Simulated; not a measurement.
Consider the redistribution: `CO[SiH](C)S` + `B[Si](C)(N)O` → `B[SiH](C)S` + `CO[Si](C)(N)O`.

Isolated molecules relaxed with PBE0-D4/def2-TZVP; ΔE leaves out vibrations. CCSD(T)/CBS is the MP2 limit (def2-TZVPP, def2-QZVPP) plus CCSD(T) − MP2 in def2-TZVPP, frozen cores. DFT in def2-TZVPP. B3LYP here is the variant with VWN-RPA as its local correlation; programs differ in this. One conformer a species, not always the lowest.

`CO[SiH](C)S`:

Z-matrix (Å, degrees):
```
C
O 1 1.408
H 1 1.095 2 111.1
H 1 1.097 2 111.5 3 121.5
H 1 1.091 2 108.3 3 -119.3
Si 2 1.640 1 123.7 3 -63.3
S 6 2.147 2 112.5 1 57.5
C 6 1.850 2 106.7 1 176.3
H 6 1.489 2 109.2 1 -60.4
H 7 1.342 6 94.4 2 -88.7
H 8 1.092 6 110.7 2 174.2
H 8 1.092 6 110.2 2 53.8
H 8 1.092 6 110.5 2 -65.7
```

`B[Si](C)(N)O`:

Z-matrix (Å, degrees):
```
Si
C 1 1.869
N 1 1.719 2 105.3
B 1 2.004 2 117.5 3 -116.0
O 1 1.660 2 109.6 3 125.0
H 2 1.095 1 111.5 3 -59.9
H 2 1.093 1 111.1 3 60.4
H 2 1.093 1 110.7 3 -179.7
H 3 1.006 1 122.4 2 -178.2
H 3 1.006 1 123.3 2 20.0
H 4 1.199 1 119.8 2 176.5
H 4 1.198 1 123.7 2 0.4
H 5 0.959 1 117.8 2 -44.1
```

`B[SiH](C)S`:

Z-matrix (Å, degrees):
```
Si
C 1 1.874
S 1 2.149 2 111.2
B 1 2.008 2 114.1 3 121.8
H 1 1.497 2 108.3 3 -120.6
H 2 1.093 1 110.1 3 179.6
H 2 1.092 1 110.9 3 -60.2
H 2 1.092 1 110.8 3 60.0
H 3 1.344 1 95.7 2 -53.9
H 4 1.195 1 122.8 2 -139.9
H 4 1.197 1 119.8 2 42.2
```

`CO[Si](C)(N)O`:

```xyz
15

C    -1.613   -0.297   -1.326
O    -0.970   -0.915   -0.238
Si    0.430   -0.361    0.428
C     0.205    1.311    1.203
N     1.655   -0.224   -0.749
O     0.789   -1.514    1.542
H    -2.348   -0.993   -1.735
H    -2.139    0.613   -1.014
H    -0.901   -0.035   -2.116
H     1.109    1.626    1.731
H    -0.035    2.073    0.456
H    -0.610    1.284    1.930
H     2.293    0.554   -0.736
H     2.076   -1.039   -1.164
H     0.059   -2.085    1.789
```

```csv
level,ΔE (eV)
r2SCAN-D4,-0.20
B3LYP-D4,-0.18
ωB97M-V,-0.19
B2PLYP,-0.17
r2SCAN,-0.19
B3LYP,-0.17
HF/def2-QZVPP,-0.24
MP2/CBS(def2),-0.17
```

Task: What does CCSD(T)/CBS give? (Best estimate.)

Result: The calculation gave: -0.19 eV. The listed levels differ from it by -0.01, 0.01, 0.00, 0.02, 0.00, 0.02, -0.05, 0.02 eV.

Largest T1 diagnostic among the species: 0.011.

In def2-TZVPP, CCSD(T) changes the Hartree–Fock value by +0.03 eV (the triples alone add +0.01 eV) and MP2 changes it by +0.06 eV. From PBE to PBE0 (25 % exact exchange), in def2-TZVPP and without D4, ΔE moves by −0.05 eV.

CCSD(T)/CBS has its own doubt, a few kJ/mol and more with outer-core shells, so smaller differences from it don't rank the levels.

Wall-clock times of runs on species here (11 to 15 atoms): PBE0-D4/def2-TZVPP single point (4 runs), 3.4 to 8.5 s each on 2 to 4 threads, plus one NVIDIA H100 GPU for 2 of the runs; wB97M-V/def2-TZVPP single point (4 runs), 3.8 to 31 s each on 2 to 4 threads, plus one NVIDIA H100 GPU for 2 of the runs; MP2/def2-QZVPP single point (4 runs), 5.5 to 56 s each on 2 to 4 threads, plus one NVIDIA H100 GPU for 2 of the runs; PBE0-D4/def2-TZVP vibrational analysis (2 runs), 3 to 5.8 min each on 2 to 4 threads. They ran on various AMD EPYC and Arm Neoverse processors. The hosts and some GPUs were shared, and the program was a development build.
